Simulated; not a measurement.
Relaxation of Al(Et)2 (multiplicity 4). Method: B3LYP (VWN5)/def2-TZVP, unrestricted.

Input:
```yaml
crystal:
  periodic: [false, false, false]
  atoms:
    - { symbol: Al, position_ang: [0.603, 0.7977, 0.2581] }
    - { symbol: C, position_ang: [1.5748, -0.7468, 1.1305] }
    - { symbol: C, position_ang: [1.2653, -2.1423, 0.5796] }
    - { symbol: H, position_ang: [1.4572, -0.8006, 2.2439] }
    - { symbol: H, position_ang: [2.6815, -0.5975, 0.9695] }
    - { symbol: H, position_ang: [1.3708, -2.2081, -0.5132] }
    - { symbol: H, position_ang: [0.2044, -2.4353, 0.8036] }
    - { symbol: H, position_ang: [1.898, -2.9614, 1.0374] }
    - { symbol: C, position_ang: [-1.2492, 0.7755, -0.5619] }
    - { symbol: C, position_ang: [-1.5996, 2.187, -1.0797] }
    - { symbol: H, position_ang: [-1.9934, 0.4653, 0.1887] }
    - { symbol: H, position_ang: [-1.3278, 0.0517, -1.3493] }
    - { symbol: H, position_ang: [-0.8424, 2.464, -1.8548] }
    - { symbol: H, position_ang: [-1.5121, 2.9164, -0.2638] }
    - { symbol: H, position_ang: [-2.5306, 2.2344, -1.5888] }
basis:
  gaussian: { orbitals: def2-TZVP }
hamiltonian:
  xc: b3lyp5
magnetization:
  spin_polarized: true
  initial_magnetization: 3
relax:
  f_tol: 0.004
  max_steps: 150
  escape_saddle: false
```

Output:

```
[...]
these checks for a lower state are left out or cut short: starts, cluster_reference, orbital_swaps, neighbouring_geometries, increment
integrals: 0.15 GiB planned
1419 factors; their error is unknown
mean field: 1.71 GiB planned
mean field evaluation 64: about -10901.6551 eV, gradient 5.2e0 eV
mean field -10901.80559920 eV, -400.6339662615 hartree, gradient 1.5e-5 eV, S^2 3.757573; 0 other end points of the search recorded, 0 dependent functions left out
the calculation of the forces begins
reference -10901.80591509 eV, -400.6339778700 hartree; 25, 22 occupied and 196, 199 virtual orbitals, 1419 factors
relax step   7: F+E_penalty+E_count = -10901.80559920 eV  Δ(F+E_penalty+E_count) = +4.035e-2 eV  max|allowed force component| = 3.612e-1 eV/Å  Δτ_max = 0.1998 Å  (37 SCF iters, rejected (line search))
these checks for a lower state are left out or cut short: starts, cluster_reference, orbital_swaps, neighbouring_geometries, increment
integrals: 0.15 GiB planned
1419 factors; their error is unknown
mean field: 1.72 GiB planned
mean field -10901.85164641 eV, -400.6356584651 hartree, gradient 1.8e-5 eV, S^2 3.757799; 0 other end points of the search recorded, 0 dependent functions left out
the calculation of the forces begins
reference -10901.85196444 eV, -400.6356701525 hartree; 25, 22 occupied and 196, 199 virtual orbitals, 1419 factors
relax step   8: F+E_penalty+E_count = -10901.85164641 eV  Δ(F+E_penalty+E_count) = -5.696e-3 eV  max|allowed force component| = 5.925e-2 eV/Å  Δτ_max = 0.0999 Å  (37 SCF iters, accepted)
these checks for a lower state are left out or cut short: starts, cluster_reference, orbital_swaps, neighbouring_geometries, increment
integrals: 0.15 GiB planned
1419 factors; their error is unknown
mean field: 1.72 GiB planned
mean field -10901.85405291 eV, -400.6357469024 hartree, gradient 1.4e-5 eV, S^2 3.757846; 0 other end points of the search recorded, 0 dependent functions left out
the calculation of the forces begins
reference -10901.85437091 eV, -400.6357585887 hartree; 25, 22 occupied and 196, 199 virtual orbitals, 1419 factors
relax step   9: F+E_penalty+E_count = -10901.85405291 eV  Δ(F+E_penalty+E_count) = -2.407e-3 eV  max|allowed force component| = 2.155e-2 eV/Å  Δτ_max = 0.0791 Å  (36 SCF iters, accepted)
these checks for a lower state are left out or cut short: starts, cluster_reference, orbital_swaps, neighbouring_geometries, increment
integrals: 0.15 GiB planned
1419 factors; their error is unknown
mean field: 1.72 GiB planned
mean field -10901.85465639 eV, -400.6357690798 hartree, gradient 2.4e-5 eV, S^2 3.757849; 0 other end points of the search recorded, 0 dependent functions left out
the calculation of the forces begins
reference -10901.85497390 eV, -400.6357807482 hartree; 25, 22 occupied and 196, 199 virtual orbitals, 1419 factors
relax step  10: F+E_penalty+E_count = -10901.85465639 eV  Δ(F+E_penalty+E_count) = -6.035e-4 eV  max|allowed force component| = 1.949e-2 eV/Å  Δτ_max = 0.0330 Å  (36 SCF iters, accepted)
these checks for a lower state are left out or cut short: starts, cluster_reference, orbital_swaps, neighbouring_geometries, increment
integrals: 0.15 GiB planned
1419 factors; their error is unknown
mean field: 1.72 GiB planned
mean field evaluation 96: about -10901.8518 eV, gradient 1.9e0 eV
mean field -10901.85509118 eV, -400.6357850582 hartree, gradient 1.8e-5 eV, S^2 3.757868; 0 other end points of the search recorded, 0 dependent functions left out
the calculation of the forces begins
reference -10901.85540843 eV, -400.6357967168 hartree; 25, 22 occupied and 196, 199 virtual orbitals, 1419 factors
relax step  11: F+E_penalty+E_count = -10901.85509118 eV  Δ(F+E_penalty+E_count) = -4.348e-4 eV  max|allowed force component| = 3.422e-2 eV/Å  Δτ_max = 0.0593 Å  (36 SCF iters, accepted)
these checks for a lower state are left out or cut short: starts, cluster_reference, orbital_swaps, neighbouring_geometries, increment
integrals: 0.15 GiB planned
1419 factors; their error is unknown
mean field: 1.72 GiB planned
mean field -10901.85529321 eV, -400.6357924827 hartree, gradient 1.3e-5 eV, S^2 3.757872; 0 other end points of the search recorded, 0 dependent functions left out
the calculation of the forces begins
reference -10901.85561044 eV, -400.6358041406 hartree; 25, 22 occupied and 196, 199 virtual orbitals, 1419 factors
relax step  12: F+E_penalty+E_count = -10901.85529321 eV  Δ(F+E_penalty+E_count) = -2.020e-4 eV  max|allowed force component| = 1.990e-2 eV/Å  Δτ_max = 0.0208 Å  (37 SCF iters, accepted)
these checks for a lower state are left out or cut short: starts, cluster_reference, orbital_swaps, neighbouring_geometries, increment
integrals: 0.15 GiB planned
1419 factors; their error is unknown
mean field: 1.72 GiB planned
mean field -10901.85545920 eV, -400.6357985825 hartree, gradient 2.4e-5 eV, S^2 3.757871; 0 other end points of the search recorded, 0 dependent functions left out
the calculation of the forces begins
reference -10901.85577645 eV, -400.6358102412 hartree; 25, 22 occupied and 196, 199 virtual orbitals, 1419 factors
relax step  13: F+E_penalty+E_count = -10901.85545920 eV  Δ(F+E_penalty+E_count) = -1.660e-4 eV  max|allowed force component| = 2.056e-2 eV/Å  Δτ_max = 0.0328 Å  (36 SCF iters, accepted)
these checks for a lower state are left out or cut short: starts, cluster_reference, orbital_swaps, neighbouring_geometries, increment
integrals: 0.15 GiB planned
1419 factors; their error is unknown
mean field: 1.72 GiB planned
mean field -10901.85553660 eV, -400.6358014268 hartree, gradient 2.0e-5 eV, S^2 3.757858; 0 other end points of the search recorded, 0 dependent functions left out
the calculation of the forces begins
reference -10901.85585393 eV, -400.6358130888 hartree; 25, 22 occupied and 196, 199 virtual orbitals, 1419 factors
relax step  14: F+E_penalty+E_count = -10901.85553660 eV  Δ(F+E_penalty+E_count) = -7.740e-5 eV  max|allowed force component| = 7.811e-3 eV/Å  Δτ_max = 0.0212 Å  (37 SCF iters, accepted)
these checks for a lower state are left out or cut short: starts, cluster_reference, orbital_swaps, neighbouring_geometries, increment
integrals: 0.15 GiB planned
1419 factors; their error is unknown
mean field: 1.72 GiB planned
mean field evaluation 128: about -10901.8556 eV, gradient 4.8e-3 eV
mean field -10901.85555451 eV, -400.6358020852 hartree, gradient 1.6e-5 eV, S^2 3.757868; 0 other end points of the search recorded, 0 dependent functions left out
the calculation of the forces begins
reference -10901.85587189 eV, -400.6358137485 hartree; 25, 22 occupied and 196, 199 virtual orbitals, 1419 factors
relax step  15: F+E_penalty+E_count = -10901.85555451 eV  Δ(F+E_penalty+E_count) = -1.791e-5 eV  max|allowed force component| = 3.628e-3 eV/Å  Δτ_max = 0.0085 Å  (37 SCF iters, accepted)
integrals: 0.15 GiB planned
1419 factors; their error is unknown
mean field: 1.72 GiB planned
mean field -10901.85555451 eV, -400.6358020852 hartree, gradient 2.1e-5 eV, S^2 3.757868; 1 other end points of the search recorded, 0 dependent functions left out
the calculation of the forces begins
reference -10901.85587188 eV, -400.6358137484 hartree; 25, 22 occupied and 196, 199 virtual orbitals, 1419 factors
Total energy: -10901.85587188 eV, -400.6358137484 hartree
Atom 0 at     1.159878     1.073183    -0.083313 Å, force    -0.000678    -0.000420    -0.000304 eV/Å
Atom 1 at     1.386663    -0.766586     1.094295 Å, force    -0.000045    -0.001301     0.000677 eV/Å
Atom 2 at     1.148223    -2.057333     0.362657 Å, force    -0.001010     0.000665    -0.000475 eV/Å
Atom 3 at     0.747948    -0.587326     1.955742 Å, force     0.001803     0.000359    -0.000611 eV/Å
Atom 4 at     2.433506    -0.547717     1.320077 Å, force    -0.003172    -0.000667    -0.000703 eV/Å
Atom 5 at     1.749219    -2.126629    -0.545302 Å, force    -0.000975     0.000553     0.001177 eV/Å
Atom 6 at     0.098750    -2.186338     0.091152 Å, force     0.002657     0.000273     0.000422 eV/Å
Atom 7 at     1.416730    -2.908789     1.005287 Å, force    -0.000172     0.000693    -0.000702 eV/Å
Atom 8 at    -1.033225     0.751025    -0.338421 Å, force    -0.003626     0.001274    -0.001811 eV/Å
Atom 9 at    -1.550475     1.990800    -1.016027 Å, force     0.001625    -0.000563     0.000232 eV/Å
Atom 10 at    -1.382878     0.592910     0.678261 Å, force     0.001395    -0.000944    -0.000121 eV/Å
Atom 11 at    -1.053751    -0.154727    -0.938286 Å, force     0.001931     0.000739     0.001729 eV/Å
Atom 12 at    -1.080441     2.157497    -1.987471 Å, force    -0.000766    -0.000176     0.001500 eV/Å
Atom 13 at    -1.409672     2.883336    -0.403546 Å, force    -0.000512    -0.000804    -0.001394 eV/Å
Atom 14 at    -2.630575     1.886693    -1.195305 Å, force     0.001545     0.000321     0.000383 eV/Å
Dipole moment:    -0.361242    -0.334781     0.098661 e Å
```

Vibrations at the relaxed geometry, end of the output:

```
Atom 8 at    -1.033225     0.751025    -0.338421 Å, force    -0.003831     0.001460    -0.001881 eV/Å
Atom 9 at    -1.550475     1.990800    -1.016027 Å, force     0.001692    -0.000502     0.000286 eV/Å
Atom 10 at    -1.382878     0.592910     0.678261 Å, force     0.001510    -0.001033    -0.000007 eV/Å
Atom 11 at    -1.053751    -0.154727    -0.938286 Å, force     0.002031     0.000645     0.001739 eV/Å
Atom 12 at    -1.080440     2.157497    -1.987471 Å, force    -0.000707    -0.000169     0.001521 eV/Å
Atom 13 at    -1.409672     2.883336    -0.403546 Å, force    -0.000593    -0.000795    -0.001487 eV/Å
Atom 14 at    -2.630575     1.886693    -1.195305 Å, force     0.001543     0.000363     0.000395 eV/Å
Dipole moment:    -0.361238    -0.334767     0.098674 e Å
Vibrations: 41.83 61.42 113.20 142.34 183.85 196.03 212.39 256.68 359.58 575.03 586.42 829.40 846.16 854.27 879.06 961.19 1019.13 1061.99 1111.85 1222.47 1224.98 1392.92 1396.02 1441.33 1461.00 1466.65 1472.02 1485.14 1488.11 2966.99 2970.67 3045.40 3054.46 3059.83 3090.51 3093.01 3096.76 3142.07 3169.14 cm⁻¹, zero-point energy 3.411506 eV
```

Outcome: the intended bonds are there, in a shape that is bent, 92°; minimum. At this level the state lies 3.23 eV above the end found at multiplicity 2. <S²> = 3.76. Bonds are judged by distance (1.2 times the sum of covalent radii, 1.32 for bridging hydrogen, 1.5 where pieces are held stiffly; atoms across a flat four-ring of two O, N, S or halogen bridges, and doubly bridged s-block atoms, are not joined).
